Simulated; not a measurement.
A set of 12 reactions (group exchange), with CCSD(T)/CBS values in kJ/mol:

| reaction | ΔE |
| --- | --- |
| `C=C(O)B([SiH3])Cl` + `C=CC(O)F` → `OC(F)B([SiH3])Cl` + `C=CC(=C)O` | 19.8 |
| `N=[CH][GaH][OH]` + `O[SiH3]` → `O[SiH2][GaH][OH]` + `C=N` | -33.2 |
| `BOCC` + `C=CC=S` → `C=C(C)C=S` + `BOC` | -3.2 |
| `OC([SiH3])([SiH3])S` + `N=C(S)S` → `N=C([SiH3])S` + `OC([SiH3])(S)S` | 18.6 |
| `[SiH3]NB[SeH]` + `[InH3]` → `[SeH][InH2]` + `BN[SiH3]` | -63.5 |
| `[SiH3]O[SiH](Cl)Cl` + `ClBCl` → `[SiH3]B(Cl)Cl` + `O[SiH](Cl)Cl` | 120.3 |
| `C[SiH2]CB(F)F` + `FBr` → `FB(F)Br` + `C[SiH2]CF` | -170.1 |
| `[Cl][Zr]([Cl])([Br])[Br]` + `FC(Cl)(Br)Br` → `[Cl][Zr]([Br])([Br])[Br]` + `FC(Cl)(Cl)Br` | -1.4 |
| `N#[C][GaH2]` + `BC(C)CO` → `B[CH]([GaH2])CO` + `CC#N` | -58.2 |
| `N[BH][SnH3]` + `CCC(O)(O)F` → `CC[BH][SnH3]` + `NC(O)(O)F` | 149.2 |
| `[AlH2][O][SiH3]` + `O=C/C=C\O` → `O/C=[CH]\[AlH2]` + `O=CO[SiH3]` | 156.2 |
| `C=C(O)B([SiH3])Cl` + `CBC` → `CB(C)[SiH3]` + `C=C(O)BCl` | -0.3 |

Computed with an electronic-structure code on PBE0-D4/def2-TZVP structures; ΔE is electronic, products minus reactants. CCSD(T)/CBS is the MP2 limit (def2-TZVPP, def2-QZVPP) plus CCSD(T) − MP2 in def2-TZVPP, frozen cores. This one scheme is used for every species. Double bonds are as drawn, so ΔE can hold a change between cis and trans. Functionals use def2-TZVPP. B3LYP here is the variant with VWN-RPA as its local correlation; programs differ in this. def2 core potentials past Kr. For Br, Ga, In, Se, Sn, Zr outer-core shells are correlated without core-valence functions, which leaves a few kJ/mol of doubt a bond. Scalar relativity is left out up to krypton. Each species was taken in one conformer, which may not be the lowest. Close contacts that the SMILES don't draw, and that count in the energies: O···B 1.76 Å in `BC(C)CO`; O···Ga 2.13 Å in `B[CH]([GaH2])CO`.

Question: Give the mean, mean absolute and largest difference (level minus CCSD(T)/CBS, kJ/mol) for: PBE-D4, r2SCAN-D4, PBE0-D4, B3LYP-D4, ωB97X-V, ωB97M-V, B2PLYP, PBE, r2SCAN, PBE0, MP2/def2-QZVPP, SCS-MP2/def2-QZVPP, MP2/CBS(def2), CCSD/CBS(def2). (An estimate is asked.)

Answer: The calculation gave: 
```tsv
level	mean	mean absolute	largest
PBE-D4	-2.6	7.5	-24.7
r2SCAN-D4	-1.3	4.1	-7.7
PBE0-D4	-2.5	5.1	-14.8
B3LYP-D4	0.5	3.4	7.9
ωB97X-V	0.6	3.2	7.7
ωB97M-V	0.9	2.6	-5.5
B2PLYP	1.0	1.8	5.3
PBE	-2.8	6.8	-25.6
r2SCAN	-1.4	4.1	-7.3
PBE0	-2.7	4.5	-15.8
MP2/def2-QZVPP	1.1	3.1	7.3
SCS-MP2/def2-QZVPP	2.2	2.7	11.7
MP2/CBS(def2)	0.4	3.5	-7.6
CCSD/CBS(def2)	-0.2	1.4	4.3
```

The largest T1 diagnostic in the set is 0.018, for `O=C/C=C\O` (customary mark 0.02).

CCSD(T)/CBS is a level of theory with its own doubt, and the functionals carry their triple-zeta basis error, so these figures describe this set and don't rank the functionals.

Wall-clock times of runs on species here (2 to 14 atoms): PBE-D4/def2-TZVPP single point (47 runs), 0.45 to 6 s each on 2 to 8 threads, plus one NVIDIA H100 GPU for 3 of the runs; B97M-V/def2-TZVPP single point (36 runs), 1.2 to 24 s each on 2 to 8 threads; MP2/def2-QZVPP single point (38 runs), 3.2 to 38 s each on 2 to 8 threads, plus one NVIDIA H100 GPU for 5 of the runs; PBE0-D4/def2-TZVP vibrational analysis (34 runs), 7 s to 3.1 min each on 2 to 8 threads, plus one NVIDIA H100 GPU for one of the runs. They ran on various AMD EPYC, Arm Neoverse and Intel Xeon processors (where recorded). Some hosts and some GPUs were shared with other jobs. The program was a development build.
